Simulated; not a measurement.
Reactions of `B[SiH2]B(C)[SiH3]`.

Program: an electronic-structure code. Geometries: PBE0-D4/def2-TZVP. ΔE: electronic, gas phase. CCSD(T)/CBS adds triple-zeta CCSD(T) − MP2 to the extrapolated MP2 energy (def2 sets, frozen cores). This one scheme is used for every species. DFT in def2-TZVPP. For Se outer-core shells are correlated without core-valence functions, which leaves a few kJ/mol of doubt a bond. Scalar relativity is left out up to krypton. Each species was taken in one conformer, which may not be the lowest. Close contacts that the SMILES don't draw, and that count in the energies: O···B 1.65 Å in `BC(O)OC`.

```csv
reaction,B2PLYP (eV),r2SCAN-D4 (eV),CCSD/CBS(def2) (eV)
`B[SiH2]B(C)[SiH3]` + `CCO` → `B[SiH2]OCC` + `CB[SiH3]`,-0.98,-0.81,-0.96
`B[SiH2]B(C)[SiH3]` + `CC(O)[SeH]` → `B[Se]C(C)O` + `CB([SiH3])[SiH3]`,-1.34,-1.32,-1.29
`B[SiH2]B(C)[SiH3]` + `Cl[SiH2][SeH]` → `B[Se][SiH2]Cl` + `CB([SiH3])[SiH3]`,-1.12,-1.06,-1.09
`B[SiH2]B(C)[SiH3]` + `[AlH2][SH]` → `B[S][AlH2]` + `CB([SiH3])[SiH3]`,-1.02,-0.95,-0.98
`B[SiH2]B(C)[SiH3]` + HCl → `B[SiH2]Cl` + `CB[SiH3]`,-1.07,-0.92,-1.05
`B[SiH2]B(C)[SiH3]` + `COCO` → `CB([SiH3])[SiH3]` + `BC(O)OC`,-0.13,-0.16,-0.02
`B[SiH2]B(C)[SiH3]` + `F[CH]1[NH][AlH]1` → `CB(F)[SiH3]` + `B[SiH2][CH]1[NH][AlH]1`,-2.09,-1.94,-2.10
`B[SiH2]B(C)[SiH3]` + `NC[SiH3]` → `CB(N)[SiH3]` + `B[SiH2]C[SiH3]`,-2.57,-2.48,-2.55
`B[SiH2]B(C)[SiH3]` + `OBCl` → `CB([SiH3])Cl` + `B[SiH2]BO`,0.07,0.13,0.09
`B[SiH2]B(C)[SiH3]` + `N[SiH3]` → `B[SiH2]N[SiH3]` + `CB[SiH3]`,-0.62,-0.46,-0.62
```

Give the CCSD(T)/CBS values in the same order. (An estimate is asked.)

Computed: -0.90, -1.31, -1.10, -0.99, -0.99, -0.08, -2.07, -2.53, 0.10, -0.57 eV.

Largest T1 diagnostic: 0.016, for `B[SiH2]BO`.

Wall-clock times of runs on species here (2 to 15 atoms): PBE0-D4/def2-TZVPP single point (26 runs), 0.2 to 6.5 s each on 2 to 4 threads, plus one NVIDIA H100 GPU for one of the runs; PBE0-D4/def2-TZVP vibrational analysis (19 runs), 1.5 s to 7.9 min each on 2 to 4 threads, plus one NVIDIA H100 GPU for one of the runs. They ran on various AMD EPYC, Arm Neoverse and Intel Xeon processors (where recorded). Some hosts and some GPUs were shared with other jobs. The program was a development build.
